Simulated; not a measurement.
# C2H5BO (SMILES B1CCO1): the energy to break a bond

C2H5BO: 9 atoms, total charge 0, spin state singlet. SMILES: `B1CCO1`. Geometry: optimised at PBE0/def2-SVP.

```xyz
9

B    -0.4042    0.3003   -1.0836
C     0.5083    0.6183    0.1737
C    -0.1018   -0.7211    0.6137
O    -0.8835   -0.8772   -0.5950
H    -0.7032    0.7747   -2.1526
H     0.2358    1.4893    0.7874
H     1.5972    0.6170    0.0198
H    -0.7625   -0.6864    1.4946
H     0.6023   -1.5611    0.7249
```

Wanted: the dissociation energy of the H5–B1 bond into doublet H and doublet C2H4BO (shapes relaxed at PBE0/def2-SVP, no zero-point term). 1 Eh = 2625.50 kJ/mol = 27.2114 eV. Totals in Eh; open shells run unrestricted unless said.

```tsv
level	program	C2H5BO	doublet H	doublet C2H4BO
HF/def2-SVP	unnamed code	-178.067196	-0.499278	-177.425277
r2SCAN/def2-SVP	unnamed code	-179.059126	-0.499209	-178.391814
wB97M-V/def2-SVP	unnamed code	-179.086617	-0.491712	-178.415194
```

Q: Work out the dissociation energy at each level.

A: 
1. HF/def2-SVP: (-0.499278) + (-177.425277) − (-178.067196) = 0.142641 Eh = 374.5 kJ/mol = 3.88 eV.
2. r2SCAN/def2-SVP: (-0.499209) + (-178.391814) − (-179.059126) = 0.168103 Eh = 441.4 kJ/mol = 4.57 eV.
3. wB97M-V/def2-SVP: (-0.491712) + (-178.415194) − (-179.086617) = 0.179711 Eh = 471.8 kJ/mol = 4.89 eV.

The levels span 375 to 472 kJ/mol; no measured value is set beside them. Hartree–Fock lacks the correlation of the bonding electrons, so it comes out low. A bond enthalpy at 298 K also holds the loss of zero-point energy and thermal terms.

Timing: 9 timed runs behind this took 0.04 to 10 s of wall time each (median 0.66 s), on one thread of Arm Neoverse V2. Launch command of the longest: `dft run in.yaml --threads 1 --pin off --max-ram 3480MiB --events-out events.jsonl --progress --plain --runs-dir runs`. The hosts were shared with other jobs. The program was a development build.
